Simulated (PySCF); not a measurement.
Stepwise substitution at one centre (Si Br-C2H5). Gas-phase values, no solvent. One relaxed conformer stands for each flexible species; it need not be the lowest. Strings in code marks are SMILES.

The four lowest singlet excitations (Tamm–Dancoff). Method: B3LYP-D3(BJ)/def2-TZVP // B3LYP-D3(BJ)/def2-SVP (PySCF 2.14.0). B3LYP has the VWN-RPA correlation part, as in Gaussian. Excitations are Tamm–Dancoff values on a coarser integration grid. The basis has no diffuse functions, so Rydberg states are missing or too high.

```tsv
state	energy (eV)	wavelength (nm)	oscillator strength
S1	5.27	235	0.000
S2	5.27	235	0.000
S3	5.27	235	0.000
S4	6.07	204	0.050
```

Say which member gives these states.
A. `CC[Si](Br)(CC)CC`
B. `Br[Si](Br)(Br)Br`
C. `CC[Si](Br)(Br)Br` (C–C–Si–Br torsion 60°)
D. `CC[Si](Br)(Br)CC` (C–C–Si–Br torsion 64°, Br–Si–C–C torsion -178°)

B, `Br[Si](Br)(Br)Br`
